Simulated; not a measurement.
Values are calculated unless marked as measured or tabulated.
Minus the highest occupied eigenvalue as an estimate of the ionisation energy, Re20+ to Re39+. The LB94 potential has the -1/r tail that LDA and GGA lack but no energy functional. Code: a radial shooting solver on a logarithmic mesh with Libxc functionals. Model: scalar-relativistic Kohn-Sham, LB94 model potential, spin-polarised, spherical densities, finite nucleus; open shells are filled with parallel spins first (spin-orbit coupling, left out, can overturn this in heavy ions); Fermi nuclear charge, rms radius 5.3698 fm.

species  configuration     HOMO  -e(HOMO) (eV)  <r> (bohr)  IE, NIST (eV)    kind
Re20+    [Kr] 4d10 4f9  4f down         548.58       0.488            570  theory
Re21+    [Kr] 4d10 4f8  4f down         591.79       0.479            620  theory
Re22+    [Kr] 4d10 4f7    4f up         643.69       0.469            670  theory
Re23+    [Kr] 4d10 4f6    4f up         689.68       0.461            720  theory
Re24+    [Kr] 4d10 4f5    4f up         736.79       0.454            760  theory
Re25+    [Kr] 4d10 4f4    4f up         785.00       0.447            810  theory
Re26+    [Kr] 4d10 4f3    4f up         834.31       0.440            860  theory
Re27+    [Kr] 4d10 4f2    4f up         884.68       0.433            910  theory
Re28+    [Kr] 4d10 4f1    4f up         936.10       0.427            953  theory
Re29+        [Kr] 4d10       4d         1199.5       0.441           1194  theory
Re30+         [Kr] 4d9  4d down         1250.3       0.437           1242  theory
Re31+         [Kr] 4d8  4d down         1301.7       0.433           1294  theory
Re32+         [Kr] 4d7  4d down         1353.7       0.429           1349  theory
Re33+         [Kr] 4d6  4d down         1406.3       0.426           1402  theory
Re34+         [Kr] 4d5    4d up         1467.0       0.423           1454  theory
Re35+         [Kr] 4d4    4d up         1521.1       0.419           1530  theory
Re36+         [Kr] 4d3    4d up         1575.7       0.416           1583  theory
Re37+         [Kr] 4d2    4d up         1631.0       0.413           1641  theory
Re38+         [Kr] 4d1    4d up         1686.8       0.409           1696  theory
Re39+             [Kr]       4p         1944.3       0.408           1912  theory

Reference values: NIST Atomic Spectra Database (exp. = measured, semi-emp. = semi-empirical, theory = theoretical value adopted there). Open shells are spherical and high-spin; term and fine-structure splittings are not resolved. Spin-orbit splitting is averaged out at the scalar-relativistic level.

Time and hardware: 20 timed runs behind this took 0.16 to 0.2 s of wall time each (median 0.17 s), on one thread (processor not recorded).
